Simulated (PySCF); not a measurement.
PySCF 2.14 output of a UHF calculation on a single atom or ion in aug-cc-pwCVTZ-DK3, with the spin-free X2C one-electron Hamiltonian (Gaussian nucleus):

```
SCF conv_tol = 1e-09
number electrons alpha = 43  beta = 43
cycle= 1 E= -22864.7383399184  delta_E= -2.26e-10  |g|= 8.28e-07  |ddm|= 3.87e-05
converged SCF energy = -22864.7383399184  <S^2> = -7.1054274e-14  2S+1 = 1
```

The run itself started from symmetry-adapted Hartree-Fock orbitals and held the occupation by maximum overlap, so the iterations belong to that start.

Question: Which element, charge and spin multiplicity is this?

Answer: At⁻ (astatine, charge -1), multiplicity 1; the state was [Rn], closed-shell 1S.

Spin-orbit coupling, which splits the p, d and f shells strongly at this Z, is absent.
